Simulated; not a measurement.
Consider the formal exchange of groups at the Si–Sb bond: `[SiH3][SbH2]` + `COC1CO1` → `[SiH3]OC1CO1` + `[CH3][SbH2]`.

Isolated molecules relaxed with PBE0-D4/def2-TZVP; ΔE leaves out vibrations. CCSD(T)/CBS adds triple-zeta CCSD(T) − MP2 to the extrapolated MP2 energy (def2 sets, frozen cores). Functionals use def2-TZVPP. Elements past krypton have def2 core potentials. For Sb outer-core shells are correlated without core-valence functions, which leaves a few kJ/mol of doubt a bond. One conformer a species, not always the lowest.

Problem. Is it downhill or uphill in electronic energy at CCSD(T)/CBS, and by how much? (Best estimate.)

Solution. Computed: Downhill: ΔE = -27.0 kcal/mol.

Problem. What do these levels give: PBE-D4, r2SCAN-D4, PBE0-D4, ωB97M-V, B2PLYP, HF/def2-TZVPP, SCS-MP2/def2-TZVPP, CCSD(T)/def2-TZVPP, MP2/def2-QZVPP, SCS-MP2/def2-QZVPP, HF/CBS(def2), CCSD/CBS(def2)? (Estimate.)

Solution. The program gave: PBE-D4 -21.4, r2SCAN-D4 -24.9, PBE0-D4 -22.4, ωB97M-V -26.3, B2PLYP -26.4, HF/def2-TZVPP -27.1, SCS-MP2/def2-TZVPP -28.6, CCSD(T)/def2-TZVPP -26.9, MP2/def2-QZVPP -28.9, SCS-MP2/def2-QZVPP -28.9, HF/CBS(def2) -27.6, CCSD/CBS(def2) -27.1 kcal/mol.

Largest T1 diagnostic among the species: 0.014.

From PBE to PBE0 (25 % exact exchange), in def2-TZVPP and without D4, ΔE moves by −1.1 kcal/mol.

Wall times of runs on species here (7 to 11 atoms): PBE-D4/def2-TZVPP single point (4 runs), 1.3 to 3.3 s each; CCSD(T)/def2-TZVPP single point (4 runs), 18 s to 3.4 min each. They ran on 2 to 4 threads of Arm Neoverse N1 or Arm Neoverse V1 (where recorded). Some hosts were shared, and the program was a development build.
